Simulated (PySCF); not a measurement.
C$_{4}$H$_{6}$ (SMILES C1[C@H]2C[C@@H]12), singlet, geometry from GFN2-xTB. Base run: PBE0/def2-SV(P) run with PySCF.

Here is a job for PySCF.
```python
from pyscf import gto, scf, dft

mol = gto.Mole()
mol.atom = '''
    C    -0.00784167    1.11611200    0.31081817
    C     0.00437126   -1.10877415    0.33611934
    C     0.74234133    0.00016550   -0.34377631
    C    -0.73861092   -0.00805308   -0.35162749
    H    -0.01393707    1.17992953    1.39377732
    H    -0.01059335    2.08133280   -0.18052822
    H    -0.00115845   -1.14801157    1.42025042
    H     0.01227604   -2.08489068   -0.13315037
    H     1.50009494   -0.00423893   -1.09685445
    H    -1.48824206   -0.02082279   -1.11269693
'''
mol.basis = 'def2-sv(p)'
mol.verbose = 4
mol.build()

mf = dft.RKS(mol)
mf.xc = 'pbe0'
mf.kernel()
```

The job was repeated with other settings on one machine. Differences are taken from exact integrals (base: -155.637457 Eh). The cheapest run took around 6 core-seconds (rough).

```
setting                                                                                                                 fitting functions  cost, times the cheapest (rough)  difference in total energy (µEh)
----------------------------------------------------------------------------------------------------------------------  -----------------  --------------------------------  --------------------------------
auxbasis = def2-universal-jfit                                                                                                        262                                 1                               268
auxbasis = even-tempered beta=3.0                                                                                                     342                                 1                              -800
auxbasis = default (with mf = mf.density_fit())                                                                                       408                                 1                               -39
auxbasis = even-tempered beta=2.0                                                                                                     526                                 1                              -126
auxbasis = cc-pvtz-ri                                                                                                                 504                                 1                              -295
auxbasis = autoaux                                                                                                                    498                                 1                              -271
auxbasis = def2-svp-ri                                                                                                                276                                 1                             -4987
auxbasis = cc-pvqz-jkfit                                                                                                              730                                 1                               -33
base                                                                                                                                    -                                 1                         reference
exchange = seminumerical (SGX) (with mf = sgx.sgx_fit(mf, auxbasis='def2-universal-jfit'); with mf.with_df.dfj = True)                262                                 7                              -141
```

Errors of the fitted Coulomb and exchange terms can cancel in the total.

Times come from a shared machine, hold the start-up and are rough.
